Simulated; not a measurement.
Reactions of acetone.

Gas-phase electronic energies from the program, PBE0-D4/def2-TZVP geometries. CCSD(T)/CBS is the MP2 limit (def2-TZVPP, def2-QZVPP) plus CCSD(T) − MP2 in def2-TZVPP, frozen cores. This one scheme is used for every species. Functionals use def2-TZVPP. Elements past krypton have def2 core potentials. For Sn, Te outer-core shells are correlated without core-valence functions, which leaves a few kJ/mol of doubt a bond. Each species was taken in one conformer, which may not be the lowest. Close contacts that the SMILES don't draw, and that count in the energies: Sn···O 2.65 Å in `CC(=O)[O][SnH3]`.

| reaction | PBE0-D4 (kJ/mol) | ωB97M-V (kJ/mol) | PBE-D4 (kJ/mol) | CCSD(T)/CBS(def2) (kJ/mol) |
| --- | --- | --- | --- | --- |
| `CC(C)=O` + `[OH][SnH3]` → `CC(=O)[O][SnH3]` + CH₄ | -89 | -89 | -91 | -84 |
| `CC(C)=O` + `N=C(O)Cl` → `C/N=C(/O)Cl` + `CC=O` | 52 | 55 | 49 | 53 |
| `CC(C)=O` + `O[SiH2]F` → `CC(=O)O[SiH2]F` + CH₄ | -42 | -42 | -44 | -35 |
| `CC(C)=O` + `C1=C[SiH2]1` → `CC1=C[SiH2]1` + `CC=O` | 7 | 11 | 5 | 11 |
| `CC(C)=O` + `N[Si](F)(F)F` → `CN[Si](F)(F)F` + `CC=O` | 69 | 70 | 67 | 70 |
| `CC(C)=O` + `[SiH3][TeH]` → `CC(=O)[Te][SiH3]` + CH₄ | -18 | -9 | -33 | -18 |

Largest T1 diagnostic: 0.016, for `CC(=O)[O][SnH3]`.

Wall times of runs on species here (5 to 11 atoms): PBE-D4/def2-TZVPP single point (15 runs), 0.3 to 4.5 s each; PBE0-D4/def2-TZVP vibrational analysis (14 runs), 1.7 s to 4.9 min each. They ran on 2 to 4 threads of various Arm Neoverse and Intel Xeon processors (where recorded). Some hosts were shared, so the times are rough. The program was a development build.
